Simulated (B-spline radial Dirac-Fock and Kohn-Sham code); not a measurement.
# Cf¹¹⁺: scattering cross sections and density moments

System: californium as Cf¹¹⁺, configuration [Xe] 4f14 5d10 5f5 6s2 6p2.

The computed values come from an atomic code on a B-spline grid: Dirac-Fock densities.

- Sum of ⟨r⟩: 35.32 bohr
- Sum of ⟨r²⟩: 26.40 bohr²
- Sum of ⟨1/r⟩: 878.00 per bohr
- Langevin diamagnetic susceptibility: -20.9 × 10⁻⁶ cm³/mol
- Lamb shielding (α²/3)Σ⟨1/r⟩: 15580 ppm

Coherent scattering is the Thomson cross section weighted by f₀², without anomalous dispersion; incoherent scattering is Klein-Nishina weighted by S. The Lamb formula is the non-relativistic shielding expression. Electron correlation is left out.

```csv
hν (keV),coherent (b),incoherent (b),incoherent per electron (b)
2,4762,1.456,0.0167
17.4793,1424,19.29,0.222
20,1222,21.07,0.242
30,726.5,26.12,0.300
50,354.5,31.48,0.362
100,117.4,34.34,0.395
200,35.59,31.87,0.366
500,6.689,24.28,0.279
```

Incoherent scattering overtakes coherent scattering between 200 and 500 keV.
